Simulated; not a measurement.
A relaxation, step by step

CH6ClNOSi, singlet, PBE0-D4/def2-TZVP. Settings:

```yaml
hamiltonian: {xc: pbe0, dispersion: d4}
relax: {f_tol: 0.005, max_steps: 200}
```

Start, a step off a saddle point along its unstable mode:

```
11
angstrom
Si -0.9307 0.5736 1.0923
N 0.2628 0.3737 -0.3956
C 0.6942 -0.9628 -0.8584
O -2.0025 1.0267 0.1105
H -0.5099 0.7005 -0.7812
H -0.9387 -0.7251 1.8127
Cl -0.0016 1.9052 2.3642
H 1.0478 1.0288 -0.4170
H 1.4905 -1.3785 -0.2322
H -0.1610 -1.6328 -0.8092
H 1.0488 -0.9094 -1.8859
```

```tsv
step	energy less the last (meV)	largest force component (eV/Å)
1	729.0	6.328
2	246.4	1.212
3	133.8	0.819
4	97.8	0.543
5	61.7	0.450
6	55.6	0.176
7	53.9	0.059
8	53.9	0.149
9	52.9	0.061
10	52.1	0.044
11	50.7	0.231
12	48.5	0.177
13	43.8	0.069
14	36.1	0.356
15	30.4	0.412
16	22.0	0.414
17	12.7	0.191
18	4.2	0.085
19	1.4	0.100
20	0.4	0.049
21	0.2	0.030
22	0.1	0.031
23 (rejected trial)	0.1	0.040
24	0.0	0.009
25	0.0	0.005
```

Step 4, positions (Å) and forces (eV/Å):

```csv
atom,x,y,z,Fx,Fy,Fz
Si1,-0.967,0.559,1.065,-0.022,-0.374,0.503
N2,0.268,0.386,-0.417,-0.510,0.222,-0.238
C3,0.686,-0.960,-0.830,-0.038,-0.085,-0.005
O4,-2.231,1.024,0.350,-0.121,-0.027,-0.179
H5,-0.426,0.785,-1.076,0.543,-0.135,0.138
H6,-0.821,-0.775,1.752,0.035,0.299,-0.242
Cl7,0.078,1.871,2.277,0.161,0.022,-0.008
H8,1.064,1.014,-0.346,-0.051,0.084,0.000
H9,1.389,-1.359,-0.099,-0.030,0.000,0.001
H10,-0.194,-1.602,-0.861,0.027,-0.018,0.010
H11,1.153,-0.943,-1.815,0.006,0.012,0.020
```

Step 6, positions (Å) and forces (eV/Å):

```csv
atom,x,y,z,Fx,Fy,Fz
Si1,-0.984,0.538,1.063,-0.119,0.064,0.003
N2,0.239,0.412,-0.439,-0.054,0.106,-0.175
C3,0.660,-0.950,-0.810,0.045,-0.028,-0.015
O4,-2.308,0.957,0.428,0.080,-0.031,0.017
H5,-0.332,0.828,-1.181,0.069,-0.083,0.176
H6,-0.739,-0.778,1.702,0.017,-0.032,-0.026
Cl7,0.148,1.852,2.212,0.018,0.030,-0.002
H8,1.043,1.021,-0.298,-0.027,-0.049,0.018
H9,1.298,-1.353,-0.023,-0.029,0.016,-0.025
H10,-0.226,-1.578,-0.897,0.011,0.014,-0.009
H11,1.202,-0.950,-1.757,-0.011,-0.006,0.037
```

Step 7, positions (Å) and forces (eV/Å):

```
atom       x       y       z      Fx      Fy      Fz
 Si1  -0.984   0.541   1.066  -0.059   0.014  -0.013
  N2   0.237   0.410  -0.438   0.040   0.034  -0.048
  C3   0.659  -0.951  -0.812   0.006  -0.010   0.002
  O4  -2.308   0.952   0.429   0.042  -0.009   0.022
  H5  -0.335   0.829  -1.172   0.002  -0.022   0.041
  H6  -0.732  -0.779   1.697   0.008  -0.004   0.008
 Cl7   0.149   1.865   2.205  -0.006  -0.001  -0.010
  H8   1.041   1.017  -0.292  -0.015  -0.023   0.000
  H9   1.289  -1.358  -0.021  -0.019   0.008  -0.013
 H10  -0.227  -1.577  -0.909   0.007   0.007  -0.008
 H11   1.210  -0.948  -1.754  -0.007   0.005   0.020
```

Last step (25):

Si1  (-0.888, 0.440, 1.124)
N2  (0.455, 0.383, -0.263)
C3  (0.446, -0.915, -0.969)
O4  (-2.195, 0.066, 0.433)
H5  (0.191, 1.130, -0.903)
H6  (-0.205, -0.402, 2.140)
Cl7  (-0.482, 2.389, 1.724)
H8  (1.380, 0.612, 0.094)
H9  (0.767, -1.692, -0.277)
H10  (-0.581, -1.115, -1.270)
H11  (1.111, -0.896, -1.833)
(Å)

Hardware: 8 CPU threads of an Arm Neoverse V2, shared host. Wall time about 45 s.
